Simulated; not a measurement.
Reactions of CH8BNOSi, SMILES `CB(N)[SiH2]O`.

Isolated molecules relaxed with PBE0-D4/def2-TZVP; ΔE leaves out vibrations. CCSD(T)/CBS adds triple-zeta CCSD(T) − MP2 to the extrapolated MP2 energy (def2 sets, frozen cores). This one scheme is used for every species. For Se outer-core shells are correlated without core-valence functions, which leaves a few kJ/mol of doubt a bond. Scalar relativity is left out up to krypton. One conformer a species, not always the lowest.

Task: Order these by ΔE at CCSD(T)/CBS, lowest first. (An estimate is asked.)
A. `CB(N)[SiH2]O` + `O[SiH]1C=C1` → `O[SiH2]O[SiH]1C=C1` + `CBN`
B. `CB(N)[SiH2]O` + `C=[Se]` → `CB(N)C=[Se]` + silanol
C. `CB(N)[SiH2]O` + HCl → `CB(N)Cl` + silanol
D. `CB(N)[SiH2]O` + `OCF` → `O[SiH2]OCF` + `CBN`
E. `CB(N)[SiH2]O` + H₂ → `NB[SiH2]O` + CH₄
F. `CB(N)[SiH2]O` → `CB(N)O` + `[SiH2]`

Result: A (-152.1 kJ/mol), D (-132.4 kJ/mol), C (-117.1 kJ/mol), B (-47.0 kJ/mol), E (-24.4 kJ/mol), F (+182.1 kJ/mol).

Largest T1 diagnostic: 0.015, for `C=[Se]`.

Wall-clock times of runs on species here: PBE0-D4/def2-TZVP vibrational analysis (12 runs), 0.15 s to 2.7 min each. They ran on 2 to 4 threads of various AMD EPYC and Arm Neoverse processors (where recorded). Some shared hosts; development build.
